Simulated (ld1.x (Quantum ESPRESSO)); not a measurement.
**Pa, TM: configuration errors across variants**

protactinium (Pa), norm-conserving Troullier–Martins (Kleinman–Bylander form), made with ld1.x (Quantum ESPRESSO) 7.5 (LDA (PZ), scalar-relativistic). Core [Rn], reference 5f1.5 6d1.5 7s2 7p0. Waves: 7s (bound): rc 3.35 bohr; 7p (bound, empty): rc 4.05 bohr; 6d (bound): rc 4.20 bohr; 5f (bound): rc 1.80 bohr. Local part: all-electron potential smoothed inside 2.50 bohr (lloc = -1). Core correction: Bessel-smoothed model core inside 1.40 bohr.

All-electron excitation energies from the reference (eV): (1) 5f2 6d1 7s2 7p0 -0.260; (2) 5f2 6d1 7s1 7p0 6.546; (3) 5f2 6d1 7s0 7p0 18.664; (4) 5f2 6d1 7s0 7p1 10.535; (5) 5f1 6d2 7s1 7p0 8.026; (6) 5f2 6d2 7s1 7p0 1.634; (7) 5f1 6d2 7s2 7p0 0.779; (8) 5f1.5 6d1.5 7s2 7p0 spin -0.637; (9) 5f2 6d1 7s2 7p0 spin -0.941.

Spin tests fill each open shell by Hund’s rule, majority spin first.

Tests that are not counted but printed errors over 1 eV. “wave 7p (bound): rc 4.05 bohr becomes 7p (bound): rc 4.38 bohr”: 5f2 6d1 7s0 7p1 (solver errors, printed error -102 eV).

3 further variants failed, have other tests or too few solved ones, and are left out.

A true bound ghost makes a file unfit for plane-wave use even where its test errors are small: the radial tests pick states by their node count and pass the ghost by. Where a test does run into it, the solver fails or the error is huge.

Errors AE − PS in meV (a dash: test not solved or not reliable):

| change | (1) | (2) | (3) | (4) | (5) | (6) | (7) | (8) | (9) | bound ghosts |
| --- | --- | --- | --- | --- | --- | --- | --- | --- | --- | --- |
| base | -122 | -159 | -225 | -158 | -71 | -206 | -92 | +56 | -58 | s, p |
| wave 7s (bound): rc 3.35 bohr becomes 7s (bound): rc 2.80 bohr | -123 | -135 | -166 | -102 | -98 | -175 | -94 | +57 | -58 | s, p |
| wave 6d (bound): rc 4.20 bohr becomes 6d (bound): rc 3.78 bohr | -117 | -155 | -223 | -155 | -61 | -206 | -85 | +57 | -52 | s, p |
| wave 7p (bound): rc 4.05 bohr becomes 7p (bound): rc 4.38 bohr | -122 | -159 | -225 | – | -71 | -206 | -92 | +56 | -58 | s, p |
| core correction Bessel-smoothed model core inside 2.02 bohr | -119 | -154 | -220 | -154 | -66 | -203 | -87 | +114 | +30 | s, p |

(1) Give the same row for: local potential all-electron potential smoothed inside 4.58 bohr (lloc = -1).

Results:

(1) -167, -195, -255, -193, -131, -287, -126, +56, -97; bound ghosts: p.

Run times: 6 timed runs behind this took 3.1 to 4.6 s of wall time each (median 3.3 s), on one thread (processor not recorded).
